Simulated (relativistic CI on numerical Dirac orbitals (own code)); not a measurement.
Inner-shell lines of Se13+

Computed by Dirac-Coulomb-Breit CI, separate exchange-only KLI orbitals for each configuration, model QED (radiative potential, 1s self-energy scaled to tabulated hydrogen-like ionisation energies), unscaled Slater integrals (own radial code, finite nucleus).

CI space (outside the closed core 2s2 2p6 3s2 3p6): 1s2 3d3, 1s 3d3 4p. Levels of other configurations are missing.

The table holds the strongest lines. The upper levels have an inner-shell vacancy. Auger decay, open to those above the ionisation limit, is not computed, and radiative decays to configurations outside the model are missing too. Absolute energies can be off by a few tenths of a per cent, and with unscaled integrals term splittings come out 10 to 25 % too wide, so close lines can change order. LS names give the leading component, which can be well under half, for lower levels too. Brackets number the levels in order of energy.

| λ (Å) | Upper | Lower | A (s⁻¹) | gA (s⁻¹) |
| --- | --- | --- | --- | --- |
| 0.96576 | 1s 3d3 4p 2H°_11/2 [102] | 1s2 3d3 2H_11/2 [13] | 1.50e+13 | 1.80e+14 |
| 0.965638 | 1s 3d3 4p 2F°_7/2 [190] | 1s2 3d3 2F_7/2 [16] | 1.71e+13 | 1.37e+14 |
| 0.96563 | 1s 3d3 4p 4G°_11/2 [53] | 1s2 3d3 4F_9/2 [4] | 2.16e+13 | 2.59e+14 |
| 0.965613 | 1s 3d3 4p 4D°_7/2 [56] | 1s2 3d3 4F_9/2 [4] | 1.89e+13 | 1.52e+14 |
| 0.96559 | 1s 3d3 4p 2I°_11/2 [145] | 1s2 3d3 2H_9/2 [12] | 1.04e+13 | 1.25e+14 |
| 0.965589 | 1s 3d3 4p 4D°_5/2 [98] | 1s2 3d3 4P_3/2 [5] | 2.66e+13 | 1.60e+14 |
| 0.965553 | 1s 3d3 4p 4F°_9/2 [156] | 1s2 3d3 2H_9/2 [12] | 1.45e+13 | 1.45e+14 |
| 0.96555 | 1s 3d3 4p 4G°_7/2 [51] | 1s2 3d3 4F_5/2 [2] | 2.14e+13 | 1.71e+14 |
| 0.965546 | 1s 3d3 4p 2G°_7/2 [116] | 1s2 3d3 2G_7/2 [7] | 1.89e+13 | 1.51e+14 |
| 0.965545 | 1s 3d3 4p 4G°_9/2 [57] | 1s2 3d3 4F_7/2 [3] | 2.55e+13 | 2.55e+14 |
| 0.96554 | 1s 3d3 4p 4G°_11/2 [61] | 1s2 3d3 4F_9/2 [4] | 2.20e+13 | 2.64e+14 |
| 0.965526 | 1s 3d3 4p 2F°_5/2 [118] | 1s2 3d3 2G_7/2 [7] | 2.17e+13 | 1.30e+14 |
| 0.965523 | 1s 3d3 4p 2H°_9/2 [119] | 1s2 3d3 2G_7/2 [7] | 1.35e+13 | 1.35e+14 |
| 0.965523 | 1s 3d3 4p 2G°_9/2 [123] | 1s2 3d3 2G_9/2 [8] | 1.32e+13 | 1.32e+14 |
| 0.965517 | 1s 3d3 4p 2F°_7/2 [173] | 1s2 3d3 2D_5/2 [14] | 2.05e+13 | 1.64e+14 |
| 0.96551 | 1s 3d3 4p 4G°_11/2 [163] | 1s2 3d3 2H_11/2 [13] | 1.17e+13 | 1.40e+14 |
| 0.965493 | 1s 3d3 4p 2I°_13/2 [166] | 1s2 3d3 2H_11/2 [13] | 4.16e+13 | 5.82e+14 |
| 0.965489 | 1s 3d3 4p 2H°_11/2 [132] | 1s2 3d3 2G_9/2 [8] | 2.40e+13 | 2.88e+14 |
| 0.965482 | 1s 3d3 4p 2G°_9/2 [202] | 1s2 3d3 2F_7/2 [16] | 2.09e+13 | 2.09e+14 |
| 0.96548 | 1s 3d3 4p 4D°_7/2 [135] | 1s2 3d3 2G_9/2 [8] | 1.65e+13 | 1.32e+14 |
| 0.965476 | 1s 3d3 4p 4F°_9/2 [69] | 1s2 3d3 4F_9/2 [4] | 2.03e+13 | 2.03e+14 |
| 0.96547 | 1s 3d3 4p 2D°_5/2 [204] | 1s2 3d3 2F_7/2 [16] | 2.56e+13 | 1.54e+14 |
| 0.965459 | 1s 3d3 4p 2I°_11/2 [172] | 1s2 3d3 2H_9/2 [12] | 3.00e+13 | 3.60e+14 |
| 0.965459 | 1s 3d3 4p 4F°_9/2 [75] | 1s2 3d3 4F_9/2 [4] | 1.41e+13 | 1.41e+14 |
| 0.965453 | 1s 3d3 4p 2F°_7/2 [224] | 1s2 3d3 2D_5/2 [18] | 2.66e+13 | 2.13e+14 |
| 0.965451 | 1s 3d3 4p 2H°_9/2 [137] | 1s2 3d3 2G_7/2 [7] | 1.31e+13 | 1.31e+14 |
| 0.96545 | 1s 3d3 4p 2G°_9/2 [174] | 1s2 3d3 2H_11/2 [13] | 3.15e+13 | 3.15e+14 |
| 0.965445 | 1s 3d3 4p 2D°_3/2 [206] | 1s2 3d3 2F_5/2 [17] | 4.00e+13 | 1.60e+14 |
| 0.96544 | 1s 3d3 4p 4D°_7/2 [151] | 1s2 3d3 4P_5/2 [9] | 1.93e+13 | 1.54e+14 |
| 0.965435 | 1s 3d3 4p 2G°_9/2 [205] | 1s2 3d3 2F_7/2 [16] | 2.22e+13 | 2.22e+14 |
| 0.965425 | 1s 3d3 4p 2F°_7/2 [207] | 1s2 3d3 2F_7/2 [16] | 1.63e+13 | 1.31e+14 |
| 0.965422 | 1s 3d3 4p 2F°_7/2 [178] | 1s2 3d3 2H_9/2 [12] | 1.65e+13 | 1.32e+14 |
| 0.965415 | 1s 3d3 4p 2G°_7/2 [209] | 1s2 3d3 2F_5/2 [17] | 2.81e+13 | 2.25e+14 |
| 0.965407 | 1s 3d3 4p 2F°_7/2 [227] | 1s2 3d3 2D_5/2 [18] | 1.91e+13 | 1.53e+14 |
| 0.96538 | 1s 3d3 4p 2F°_5/2 [230] | 1s2 3d3 2D_3/2 [19] | 3.14e+13 | 1.89e+14 |

The calculation behind this took 0.36 s of wall time on one thread (processor not recorded).
